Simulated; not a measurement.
Correlation energies from several functionals, in hartree. Species: Ne [Ne]; Hs2+ [Rn] 5f14 6d5 7s1; Ra [Rn] 7s2; Cr [Ar] 3d5 4s1; No [Rn] 5f14 7s2. All-electron calculation, non-relativistic Kohn-Sham, exchange-only PBE, spin-polarised, spherical densities, point nucleus. Program: a radial shooting solver on a logarithmic mesh with Libxc functionals. Every spin shell is full or empty, so the densities are truly spherical. Functionals are evaluated on that one density, not self-consistently.

| functional | Ne | Hs2+ | Ra | Cr | No |
|---|---|---|---|---|---|
| PW92 | -0.73923 | -11.557 | -9.1799 | -1.9346 | -10.970 |
| VWN5 | -0.74279 | -11.602 | -9.2158 | -1.9443 | -11.013 |
| PZ | -0.73661 | -11.567 | -9.1911 | -1.9246 | -10.984 |
| Chachiyo | -0.72372 | -11.440 | -9.0826 | -1.8980 | -10.860 |
| LYP | -0.38267 | -5.8870 | -4.7541 | -1.0063 | -5.6491 |
| P86 | -0.38400 | -7.8080 | -6.1059 | -1.1147 | -7.4023 |
| PW91 | -0.37703 | -7.4735 | -5.8165 | -1.0712 | -7.0689 |
| OP (B88) | -0.37649 | -5.8054 | -4.6585 | -0.96557 | -5.5633 |
| TPSS | -0.34903 | -6.9787 | -5.4225 | -0.98098 | -6.6087 |
| SCAN | -0.34362 | -7.0453 | -5.4656 | -0.99023 | -6.6865 |
| Tao-Mo | -0.30986 | -6.8652 | -5.3051 | -0.92159 | -6.4925 |

Time and hardware: 5 timed runs behind this took 0.15 to 0.51 s of wall time each (median 0.42 s), on one thread (processor not recorded).
